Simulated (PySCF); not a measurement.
PySCF was given this input:
```python
from pyscf import gto, scf, dft, solvent

mol = gto.Mole()
mol.atom = '''
    O     0.97264939   -0.27713669   -0.01643512
    Si   -0.52883907    0.12937371    0.00770076
    H     1.90827304   -0.05090401   -0.00367736
    H    -0.93990819    1.51859726    0.08838634
    H    -1.34581301   -1.06183170   -0.06103870
'''
mol.basis = 'def2-svpd'
mol.charge = 1
mol.verbose = 4
mol.build()

mf = dft.RKS(mol)
mf.xc = 'b3lyp'
mf = mf.PCM()
mf.with_solvent.method = 'IEF-PCM'
mf.with_solvent.eps = 46.826
mf.kernel()
```

Question: What does this run give for the HOMO-LUMO gap, Mulliken (on the basis functions themselves) charges in atom order, HOMO energy, number of basis functions?

Answer: 
```json
{
 "HOMO-LUMO gap": "7.16 eV",
 "Mulliken (on the basis functions themselves) charges in atom order": "O1 -0.39, Si2 0.88, H3 0.18, H4 0.16, H5 0.17",
 "HOMO energy": "-10.94 eV",
 "number_of_basis_functions": "71"
}
```
